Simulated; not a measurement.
# A barrier at the coupled-cluster level

Start structure (CH6BNS, singlet), relaxed at PBE0-D4/def2-TZVP:

```csv
atom,x (Å),y (Å),z (Å)
B1,-0.3398,-0.0755,-0.1788
S2,-1.7047,-1.1725,0.3584
N3,-0.5101,0.5987,-1.3906
H4,-1.3250,0.5176,-1.9736
C5,0.9607,0.0969,0.6866
H6,-1.1347,-1.5797,1.5010
H7,0.1910,1.2187,-1.7562
H8,1.6842,0.7799,0.2333
H9,1.4598,-0.8649,0.8378
H10,0.7186,0.4808,1.6821
```

The step: CH₆BNS ([CH3][B]([NH2])[SH]) → CH₄BN ([CH3][B][NH]) + H₂S; bonds formed: S2–H4; bonds broken: B1–S2, N3–H4. Program: an electronic-structure code. Basis: def2-TZVPP and def2-QZVPP. Cores are frozen in the correlated methods. Extrapolation: Hartree–Fock as exp(−7.88 √X), correlation as X^−2.97. Energies below are by CCSD(T) at an estimated basis limit (MP2 extrapolated from triple and quadruple zeta, plus CCSD(T) − MP2 in triple zeta).

**Question.** What are the electronic barrier and the energy of the step, from the start structure to the end structure? (Judge from chemistry; the value comes from the calculation.)

**Answer.** By the calculation: Barrier 65.37 kcal/mol; step energy 44.37 kcal/mol (uphill); reverse barrier, their difference, 21.00 kcal/mol. Barrier and step energy count from the start structure, the reverse barrier from the end structure.

The saddle point: One imaginary mode of 749i cm⁻¹.
| pair | start (Å) | saddle (Å) | end (Å) |
| --- | --- | --- | --- |
| S2–H4 | 2.90 | 1.44 | 1.35 |
| B1–S2 | 1.83 | 2.21 | 3.71 |
| N3–H4 | 1.01 | 1.63 | 2.44 |

Zero-point energy (harmonic, PBE0-D4): ZPE is 49.03 kcal/mol at the start and 44.11 kcal/mol at the saddle, so the barrier goes from 65.37 to 60.46 kcal/mol.

First-order rate constant out of the start structure at 298 K by transition-state theory, with harmonic vibrational free energies alone and no tunnelling: ΔA‡ = 60.39 kcal/mol, so k = (kB T/h) exp(−ΔA‡/kB T) ≈ 10^-31 s⁻¹ (an order of magnitude at best: rotation, the number of equivalent paths and anharmonicity are left out).

No T1 diagnostic of these runs exceeds 0.014.

Labels in which every atom is bracketed show which atoms are joined, not bond orders.

For scale, one of the runs: CCSD(T)/def2-TZVPP, 219 basis functions, launched by `dft run in.yaml --threads 4 --pin off --events-out ev --progress --plain --max-ram 9574MiB`. The run took 36 s on 4 CPU threads of an Intel Xeon Platinum 8488C (shared host), with 3.4 GiB of host memory at its peak.
